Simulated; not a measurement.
Ionisation ladder of lanthanum, from La XLV to La LVII. Each ion is in the ground configuration listed by NIST, and IE = E(next ion) - E(this ion), with E = 0 for the bare nucleus. Method: Dirac Kohn-Sham, PBE, spin-unpolarised, spherical densities, point nucleus; open shells are shared between the two j in proportion to 2j + 1; computed with a radial shooting solver on a logarithmic mesh with Libxc functionals.

La XLV: configuration [Ne] 3s2 3p1; E (hartree) -6660.3927; IE, Delta-SCF (eV) 3447.2; <r> HOMO (bohr) 0.250; IE, NIST (eV) 3515; kind theory; error (eV) -67.8
La XLVI: configuration [Ne] 3s2; E (hartree) -6533.7122; IE, Delta-SCF (eV) 3719.0; <r> HOMO (bohr) 0.253; IE, NIST (eV) 3704; kind theory; error (eV) +15.0
La XLVII: configuration [Ne] 3s1; E (hartree) -6397.0429; IE, Delta-SCF (eV) 3807.1; <r> HOMO (bohr) 0.252; IE, NIST (eV) 3800; kind theory; error (eV) +7.1
La XLVIII: configuration [Ne]; E (hartree) -6257.1341; IE, Delta-SCF (eV) 8831.1; <r> HOMO (bohr) 0.0938; IE, NIST (eV) 8669; kind theory; error (eV) +162.1
La XLIX: configuration [He] 2s2 2p5; E (hartree) -5932.5980; IE, Delta-SCF (eV) 9085.9; <r> HOMO (bohr) 0.0930; IE, NIST (eV) 8914; kind theory; error (eV) +171.9
La L: configuration [He] 2s2 2p4; E (hartree) -5598.6979; IE, Delta-SCF (eV) 9342.7; <r> HOMO (bohr) 0.0923; IE, NIST (eV) 9184; kind theory; error (eV) +158.7
La LI: configuration [He] 2s2 2p3; E (hartree) -5255.3607; IE, Delta-SCF (eV) 9601.1; <r> HOMO (bohr) 0.0915; IE, NIST (eV) 9437; kind theory; error (eV) +164.1
La LII: configuration [He] 2s2 2p2; E (hartree) -4902.5263; IE, Delta-SCF (eV) 9860.7; <r> HOMO (bohr) 0.0909; IE, NIST (eV) 10136; kind theory; error (eV) -275.3
La LIII: configuration [He] 2s2 2p1; E (hartree) -4540.1527; IE, Delta-SCF (eV) 10120.7; <r> HOMO (bohr) 0.0902; IE, NIST (eV) 10426; kind theory; error (eV) -305.3
La LIV: configuration [He] 2s2; E (hartree) -4168.2254; IE, Delta-SCF (eV) 10826.6; <r> HOMO (bohr) 0.101; IE, NIST (eV) 10789; kind theory; error (eV) +37.6
La LV: configuration [He] 2s1; E (hartree) -3770.3567; IE, Delta-SCF (eV) 11039.6; <r> HOMO (bohr) 0.101; IE, NIST (eV) 11033.4; kind theory; error (eV) +6.2
La LVI: configuration [He]; E (hartree) -3364.6604; IE, Delta-SCF (eV) 45347; <r> HOMO (bohr) 0.0249; IE, NIST (eV) 45145.0; kind theory; error (eV) +202.4
La LVII: configuration 1s1; E (hartree) -1698.1747; IE, Delta-SCF (eV) 46210; <r> HOMO (bohr) 0.0248; IE, NIST (eV) 46245.8; kind theory; error (eV) -36.1

Reference values: NIST Atomic Spectra Database (exp. = measured, semi-emp. = semi-empirical, theory = theoretical value adopted there). The ionisation energy per charge of the ion left behind rises most, in proportion, at La LVI ([He]), from 200.72 to 809.77 eV. Spin polarisation and multiplet splitting are left out, so open shells lie too high by an amount that depends on their filling. Sharing an open shell by 2j + 1 raises it above the true ground level by a part of the spin-orbit splitting, which enters the differences from NIST. Nuclear size, the Breit interaction and QED, all absent here, shift the 1s and 2s values of heavy ions.

Beside tabulated values, note that spin-unpolarised runs miss the spin-polarisation part of the exchange energy of open shells.

Run times: 13 timed runs behind this needed 0.01 to 0.05 s of wall time each (median 0.04 s), on one thread (processor not recorded).
